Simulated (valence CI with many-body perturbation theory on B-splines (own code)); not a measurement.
## Basis-set convergence for Bk XXV

Calculated by valence CI with perturbative core correlation (CI+MBPT): five valence electrons over a frozen Dirac-Fock core [Xe] 4f14, radial functions for each j: 7 s, 7 p, 8 d, 6 f, 4 g, 1 h, with the one-electron correlation potential Σ1, the two-electron term Σ2, the three-electron term Σ3, Breit, model QED; selected CI, second order for the rest, scaled by the run's own slope (own B-spline code, finite nucleus).

No measured levels were compared; by estimate terms of the open shell hold to 2 to 4 % of their energy, and close levels can change places. Among the levels kept, up to 320 cm⁻¹ of a level comes from second order outside the variational space, and about a tenth of that is noise between levels of different J, which matters for small intervals. Only levels of the ground parity were solved; by the run's estimate the other parity begins above the list, which can be wrong where configurations are misplaced.

The reference run has the lowest level (5d3/2^4 5d5/2) J=5/2 and an ionisation energy of 653.313 eV. Its largest variational space holds 19997 state functions.

Levels are named by their leading jj configuration (3d3/2^4 stands for four electrons in 3d with j = 3/2), which in mixed levels can hold well under half, so a name can repeat and another be missing. Letters in brackets count levels of one name in rising energy.

Changed runs:
A. basis 6 s, 6 p, 5 d, 5 f, 1 g
B. basis 5 s, 5 p, 4 d, 4 f

Excitation energies of the reference run in cm⁻¹, and shifts in cm⁻¹:

```
                      Level  Reference       A       B
(5d3/2^3 5d5/2^2) J=5/2 [a]      93124    -259    -632
(5d3/2^3 5d5/2^2) J=7/2 [a]     116451     -94    +370
(5d3/2^3 5d5/2^2) J=3/2 [a]     119141     -73    +295
   (5d3/2^3 5d5/2^2) J=11/2     122155    -5.7    +408
    (5d3/2^3 5d5/2^2) J=9/2     129826     -38    +786
(5d3/2^3 5d5/2^2) J=5/2 [b]     135482     -25   +1039
    (5d3/2^3 5d5/2^2) J=1/2     140982     -20    +998
(5d3/2^3 5d5/2^2) J=7/2 [b]     144441     +50   +1322
(5d3/2^3 5d5/2^2) J=3/2 [b]     174927    +162   +1635
(5d3/2^2 5d5/2^3) J=5/2 [a]     208647    -257    -397
(5d3/2^2 5d5/2^3) J=7/2 [a]     224778    -225    +235
   (5d3/2^2 5d5/2^3) J=11/2     228688    -135    +231
     Ionisation energy (eV)    653.313  -0.080  -0.220
```

Timing: 3 timed runs behind this took 76 s to 3.8 min of wall time each, on one thread of Arm Neoverse V1. The hosts were shared, so the times are rough.
